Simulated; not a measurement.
The californium ion Cf+, 97 electrons, occupied as [Rn] 5f10 7s1 (the NIST ground configuration).

Calculated with a radial shooting solver on a logarithmic mesh with Libxc functionals: scalar-relativistic Kohn-Sham, PBE, spin-polarised, spherical densities, point nucleus; open shells are filled with parallel spins first (spin-orbit coupling, left out, can overturn this in heavy ions).

Energy parts (eV):
| part | energy |
|---|---|
| total | -896495.39 |
| kinetic | 1088973.27 |
| electron-nucleus | -2300928.12 |
| Hartree | 329888.18 |
| exchange-correlation | -14428.72 |

Orbitals (lengths in bohr, moments of r in powers of bohr):
| orbital | occ. | eigenvalue (eV) | <1/r> |
|---|---|---|---|
| 1s up | 1 | -135842.7 | 139.0 |
| 1s down | 1 | -135842.7 | 139.0 |
| 2s up | 1 | -26037.48 | 32.76 |
| 2s down | 1 | -26037.46 | 32.76 |
| 2p up | 3 | -21072.33 | 26.21 |
| 2p down | 3 | -21072.31 | 26.21 |
| 3s up | 1 | -6708.879 | 11.98 |
| 3s down | 1 | -6708.374 | 11.98 |
| 3p up | 3 | -5352.461 | 10.16 |
| 3p down | 3 | -5351.923 | 10.16 |
| 3d up | 5 | -4298.533 | 9.354 |
| 3d down | 5 | -4298.109 | 9.355 |
| 4s up | 1 | -1775.166 | 5.244 |
| 4s down | 1 | -1774.840 | 5.243 |
| 4p up | 3 | -1333.823 | 4.520 |
| 4p down | 3 | -1333.554 | 4.520 |
| 4d up | 5 | -932.5738 | 4.080 |
| 4d down | 5 | -932.2727 | 4.080 |
| 4f up | 7 | -521.7041 | 3.741 |
| 4f down | 7 | -521.2202 | 3.741 |
| 5s up | 1 | -409.6078 | 2.410 |
| 5s down | 1 | -408.0707 | 2.415 |
| 5p up | 3 | -269.5480 | 2.052 |
| 5p down | 3 | -267.5619 | 2.056 |
| 5d up | 5 | -133.9767 | 1.719 |
| 5d down | 5 | -131.6310 | 1.723 |
| 6s up | 1 | -63.8511 | 1.022 |
| 6s down | 1 | -61.6875 | 1.015 |
| 6p up | 3 | -31.4649 | 0.7834 |
| 6p down | 3 | -29.8175 | 0.7755 |
| 5f up | 7 | -11.6292 | 1.141 |
| 7s up | 1 | -9.7552 | 0.3517 |
| 5f down | 3 | -9.3296 | 1.127 |
| 7s down | 0 | -8.6882 | 0.3502 |
| 6d up | 0 | -6.8690 | 0.4283 |
| 6d down | 0 | -5.7616 | 0.4222 |
| 7p up | 0 | -5.3934 | 0.2497 |

The highest occupied level is 5f down at -9.330 eV. For comparison, the ionisation energy in NIST's Atomic Spectra Database is 12.0 eV (semi-empirical). In exact Kohn-Sham theory the highest level is minus the ionisation energy, but local and semilocal functionals leave it too shallow, through self-interaction and a potential that decays too fast; potentials with the right tail come closer.

The run behind this took 0.35 s of wall time on one thread (processor not recorded).
